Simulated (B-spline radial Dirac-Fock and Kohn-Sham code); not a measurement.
Z = 117 (tennessine), transition energy 2000 keV. Method: a Dirac-Hartree-Slater potential of the neutral atom with a Latter tail (no hole, which puts coefficients of high multipoles low close above an edge), finite nucleus with surface currents. Computed with a radial B-spline solver. Subshells that would emit electrons below 1 keV are left out, and so is internal pair formation.

Question: A pure transition shows α(K) = 0.0782, L1/L2 = 3.55 and L1/L3 = 290. What is its multipolarity?
A. M4
B. E2
C. M1
D. E3
E. M2
F. M3
G. E4
H. E1

Answer: E. For comparison, α(K), L1/L2, L1/L3 are E1 0.00267, 4.66, 38.4; E2 0.0100, 2.03, 68.9; E3 0.0206, 1.40, 71.0; E4 0.0329, 1.11, 58.4; M1 0.0350, 3.64, 644; M3 0.103, 2.98, 77.6; M4 0.130, 2.54, 32.2.
